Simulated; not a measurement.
Reactions of `O[SiH2]C=CF`.

Program: an electronic-structure code. Geometries: PBE0-D4/def2-TZVP. ΔE: electronic, gas phase. CBS: MP2 limit from def2 TZ/QZ plus the TZ coupled-cluster correction, frozen cores. This one scheme is used for every species. Double bonds are as drawn, so ΔE can hold a change between cis and trans. Functionals use def2-TZVPP. For Br, Se outer-core shells are correlated without core-valence functions, which leaves a few kJ/mol of doubt a bond. Scalar relativity is left out up to krypton. Each species was taken in one conformer, which may not be the lowest.

| reaction | PBE0-D4 (kJ/mol) | ωB97X-V (kJ/mol) | HF/CBS(def2) (kJ/mol) |
| --- | --- | --- | --- |
| `O[SiH2]/C=C/F` + H₂O → `O/C=C/[SiH2]O` + H–F | -20 | -14 | -9 |
| `O[SiH2]/C=C/F` → `F[SiH2]C1CO1` | 24 | 20 | 43 |
| `O[SiH2]/C=C/F` + `[NH2][ZnH]` → `O[SiH2][NH][ZnH]` + `C=CF` | -73 | -77 | -89 |
| `O[SiH2]/C=C/F` + `CCl` → `O[SiH2]CCl` + `C=CF` | 14 | 13 | 17 |
| `O[SiH2]/C=C/F` + CH₃SH → `CS[SiH2]O` + `C=CF` | -60 | -56 | -52 |
| `O[SiH2]/C=C/F` + HBr → `F/C=C/Br` + `O[SiH3]` | 80 | 79 | 81 |
| `O[SiH2]/C=C/F` + H₂Se → `O[SiH2]/C=C/[SeH]` + H–F | -28 | -17 | -6 |
| `O[SiH2]/C=C/F` + `N[SiH](O)Cl` → `O[SiH2]N[SiH](O)Cl` + `C=CF` | -56 | -59 | -62 |
| `O[SiH2]/C=C/F` → `O/C=C\F` + `[SiH2]` | 404 | 408 | 395 |

(1) Give the CCSD(T)/CBS values in the same order. (An estimate is asked.)

Largest T1 diagnostic: 0.016, for `[NH2][ZnH]`.

Results:

(1) Computed: -18, 30, -80, 12, -58, 81, -38, -61, 407 kJ/mol.

Wall-clock times of runs on species here (2 to 12 atoms): PBE0-D4/def2-TZVPP single point (21 runs), 0.15 to 7 s each on 2 to 4 threads, plus one NVIDIA H100 GPU for one of the runs; PBE0-D4/def2-TZVP vibrational analysis (16 runs), 0.8 s to 3 min each on 2 to 4 threads. They ran on various AMD EPYC, Arm Neoverse and Intel Xeon processors (where recorded). Some hosts and some GPUs were shared, so the times are rough. The program was a development build.
